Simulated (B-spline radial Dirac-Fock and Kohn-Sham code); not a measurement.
**Fm⁸⁷⁺: scattering cross sections and density moments**

System: the Fm⁸⁷⁺ ion, [Ne] 3s2 3p1.

Method: configuration-average Dirac-Fock orbitals. Computed with a radial B-spline solver.

| Property | Result |
| --- | --- |
| Sum of ⟨r⟩ | 0.7654 bohr |
| Sum of ⟨r²⟩ | 0.07383 bohr² |
| Sum of ⟨1/r⟩ | 579.62 per bohr |
| Langevin diamagnetic susceptibility | -0.0585 × 10⁻⁶ cm³/mol |
| Lamb shielding (α²/3)Σ⟨1/r⟩ | 10290 ppm |

Coherent scattering is the Thomson cross section weighted by f₀², without anomalous dispersion; incoherent scattering is Klein-Nishina weighted by S. The Lamb formula is the non-relativistic shielding expression. Electron correlation is left out. A dash stands where the photon energy is too low for the impulse approximation behind that column.

| hν (keV) | coherent (b) | incoherent (b) | incoherent per electron (b) |
| --- | --- | --- | --- |
| 1 | 112.4 | – | – |
| 2 | 112.3 | – | – |
| 5 | 111.7 | – | – |
| 8.0478 | 110.5 | – | – |
| 10 | 109.5 | – | – |
| 20 | 101.5 | – | – |
| 50 | 69.08 | – | – |
| 200 | 14.16 | 3.462 | 0.266 |
